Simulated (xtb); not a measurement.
xtb input:

```bash
xtb mol.xyz --gfn 1 --sp --chrg 0 --uhf 1
```
mol.xyz:
```
2

Zn    -0.00000000    -0.00000000    -0.79086917
Cl     0.00000000     0.00000000     1.39565148
```

Problem. Which total energy does the run end on?

Solution. -5.05992 Eh (GFN1-xTB).
